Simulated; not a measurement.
Someone proposes this structure and relaxes it. CrO2F2, start shape: square pyramidal with the centre at the apex.

```xyz
5

Cr    -0.0211    -0.0211     0.6497
F      1.7731    -0.0211    -0.1870
F     -0.0211     1.7731    -0.1870
O     -1.7099    -0.0211    -0.1379
O     -0.0211    -1.7099    -0.1379
```
Charge 0, spin multiplicity 1.

What does the optimisation end at, by PBE0-D3(BJ)/def2-TZVP, restricted?

After 9 energy evaluations the energy has fallen by 119.3 kcal/mol and the intended bonds are there, in a shape that is four-coordinate with largest angles of 166° and 166°, trans F/O, F/O. The end point (Cs): first-order saddle, 304i cm⁻¹. The lowest imaginary mode moves mainly O4, O5, F3, F2. The symmetry of the start probably held the run here.
Followed downhill from there, the structure relaxes by a further 96.4 kcal/mol and now the bonds are those of the previous point, in a shape that is tetrahedral (now against before: Cr–F 1.70 against 1.81 Å; sorted bond angles differing by up to 56°). The end point (C2v): minimum.

Final geometry:
Distances (Å): Cr1–F2 1.699, Cr1–F3 1.699, Cr1–O4 1.535, Cr1–O5 1.535; angles (°): F2–Cr1–F3 109.8, F2–Cr1–O4 109.7, F2–Cr1–O5 109.7, F3–Cr1–O4 109.7, F3–Cr1–O5 109.7, O4–Cr1–O5 108.3.

Bonds are judged by distance (1.2 times the sum of covalent radii, 1.32 for bridging hydrogen, 1.5 where pieces are held stiffly; atoms across a flat four-ring of two O, N, S or halogen bridges, and doubly bridged s-block atoms, are not joined).
